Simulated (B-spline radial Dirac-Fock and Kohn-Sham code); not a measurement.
# U⁺: scattering cross sections and density moments

System: the U⁺ ion, configuration 1s2 2s2 2p6 3s2 3p6 3d10 4s2 4p6 4d10 4f14 5s2 5p6 5d10 5f3 6s2 6p6 6d1 7s1 (not the ground configuration).

Model: Dirac-Fock orbitals of the configuration average with a finite nucleus. Program: a B-spline atomic structure program.

| Property | Result |
| --- | --- |
| Sum of ⟨r⟩ | 54.10 bohr |
| Sum of ⟨r²⟩ | 81.53 bohr² |
| Sum of ⟨1/r⟩ | 786.20 per bohr |
| Langevin diamagnetic susceptibility | -64.6 × 10⁻⁶ cm³/mol |
| Lamb shielding (α²/3)Σ⟨1/r⟩ | 13960 ppm |

Coherent scattering is the Thomson cross section weighted by f₀², without anomalous dispersion; incoherent scattering is Klein-Nishina weighted by S. The Lamb formula is the non-relativistic shielding expression. Electron correlation is left out.

```
hν (keV)  coherent (b)  incoherent (b)  incoherent per electron (b)
       2          4839           3.573                       0.0393
       5          3489           9.608                        0.106
      30         626.1           30.36                        0.334
      50         303.5           35.23                        0.387
     100         99.51           37.17                        0.408
     200         29.79           33.90                        0.372
     500         5.536           25.55                        0.281
    1000         1.463           18.99                        0.209
```

Incoherent scattering overtakes coherent scattering between 100 and 200 keV.

Values without a named source are computed, but for edge energies of neutral atoms, which are taken from tables.
